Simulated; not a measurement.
Input (CCSD(T)/def2-TZVPPD):
A basis named .json is the Basis Set Exchange file of that set.

Input:
```yaml
crystal:
  periodic: [false, false, false]
  atoms:
    - {symbol: In, position_ang: [0.00000000, 0.00000000, 0.00000000]}
    - {symbol: O, position_ang: [-0.00000000, -0.00000000, -1.87774827]}
    - {symbol: O, position_ang: [0.00000000, 0.00000000, 1.87774827]}
basis:
  gaussian:
    orbitals: def2-TZVPPD.json
total_charge: 1
magnetization: {spin_polarized: true, initial_magnetization: 2}
correlation: {method: ccsd_t, electrons: outside_noble_gas}
```

Output:

```
Functional definition: HF
integrals: 0.43 GiB planned
1004 factors; integrals over basis functions are off by at most 1.0e-3 eV
mean field: 0.45 GiB planned
mean field evaluation 1: about -9202.6031 eV, gradient 4.1e1 eV
mean field evaluation 2: about -9202.6069 eV, gradient 4.1e1 eV
mean field evaluation 4: about -9210.0415 eV, gradient 4.0e0 eV
mean field evaluation 8: about -9210.5872 eV, gradient 2.5e-1 eV
mean field evaluation 16: about -9210.5906 eV, gradient 1.2e-2 eV
mean field evaluation 32: about -9214.2058 eV, gradient 5.0e-5 eV
mean field evaluation 64: about -9202.6031 eV, gradient 4.1e1 eV
mean field evaluation 96: about -9214.1680 eV, gradient 9.6e-5 eV
mean field evaluation 128: about -9214.0279 eV, gradient 7.5e0 eV
mean field evaluation 160: about -9209.5119 eV, gradient 2.9e0 eV
mean field evaluation 192: about -9214.2058 eV, gradient 2.7e-6 eV
mean field evaluation 224: about -9209.7006 eV, gradient 2.6e-1 eV
mean field evaluation 256: about -9214.1650 eV, gradient 5.7e-1 eV
mean field evaluation 288: about -9209.7028 eV, gradient 1.7e-3 eV
mean field evaluation 320: about -9208.6670 eV, gradient 3.4e-1 eV
mean field evaluation 352: about -9207.4429 eV, gradient 5.7e-4 eV
mean field evaluation 384: about -9207.0563 eV, gradient 3.6e-1 eV
mean field evaluation 416: about -9206.4270 eV, gradient 7.9e-4 eV
mean field evaluation 448: about -9207.9773 eV, gradient 1.3e-2 eV
mean field evaluation 480: about -9210.1474 eV, gradient 2.8e0 eV
mean field evaluation 512: about -9206.2910 eV, gradient 2.0e-3 eV
mean field evaluation 544: about -9210.0675 eV, gradient 7.7e0 eV
mean field evaluation 576: about -9209.7028 eV, gradient 8.7e-4 eV
mean field evaluation 608: about -9210.5848 eV, gradient 5.1e-2 eV
mean field -9214.20578827 eV, -338.6158171061 hartree, gradient 1.6e-6 eV, S^2 2.025173; 13 other end points of the search recorded, 0 dependent functions left out
determinant -9214.20578827 eV, -338.6158171061 hartree, with singles and doubles -9226.12911378 eV, -339.0539912366 hartree
determinant -9214.16802874 eV, -338.6144294688 hartree, with singles and doubles -9226.06830425 eV, -339.0517565276 hartree
determinant -9210.59057372 eV, -338.4829604215 hartree, with singles and doubles -9224.51873283 eV, -338.9948108281 hartree
determinant -9209.70281952 eV, -338.4503360567 hartree, with singles and doubles -9221.00828009 eV, -338.8658040694 hartree
determinant -9214.20578827 eV, -338.6158171061 hartree, with singles and doubles -9226.12446667 eV, -339.0538204583 hartree
determinant -9214.16802874 eV, -338.6144294688 hartree, with singles and doubles -9226.06400456 eV, -339.0515985166 hartree
11 core orbitals not correlated, not the lowest: weight in the atoms' cores, before any rotation towards them, 0.524 or more for the frozen orbitals, at most 0.459 for the correlated occupied ones
reference -9214.20578827 eV, -338.6158171061 hartree; 8, 6 occupied and 117, 119 virtual orbitals, 1004 factors
second order -11.34921202 eV of doubles, -0.00000000 eV of singles
coupled cluster: 1.05 GiB planned
cycle   1  -11.91868034 eV  change   -1.9e-6 eV  update   3.1e-6
perturbative correction -0.43703199 eV, -0.0160606295 hartree
Total energy: -9226.56150061 eV, -339.0698811594 hartree
```
